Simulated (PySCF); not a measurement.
In(Cl)2(NHMe) (CH4Cl2InN), SMILES [Cl][In]([Cl])[NH]C.

Geometry: r2SCAN-D4/def2-SVP. The structure was generated by enumeration; whether it is a known compound was not checked. The def2 effective core potentials stand for the cores of In; spin–orbit coupling is left out. Other conformers were not sampled.

These are PySCF 2.14.0 with IEF-PCM-PBE0/def2-SVP values and carry that method's errors.

The values are the electrostatic part of the solvation free energy, E(continuum) − E(gas) at the gas-phase geometry, in a cavity of scaled van der Waals radii (PySCF's table); cavitation and dispersion terms are not included. A continuum can't describe solvent molecules that bind to the metal. In vacuum the orbital gap is 4.97 eV. The dipole moment in vacuum is 3.19 D.

```json
[
 {"solvent": "water", "ε": "78.36", "ΔG(elec) (kcal/mol)": "-7.4", "dipole (D)": "3.97", "gap (eV)": "4.86"},
 {"solvent": "chloroform", "ε": "4.71", "ΔG(elec) (kcal/mol)": "-5.2", "dipole (D)": "3.75", "gap (eV)": "4.89"},
 {"solvent": "dimethylsulfoxide", "ε": "46.83", "ΔG(elec) (kcal/mol)": "-7.3", "dipole (D)": "3.96", "gap (eV)": "4.87"}
]
```
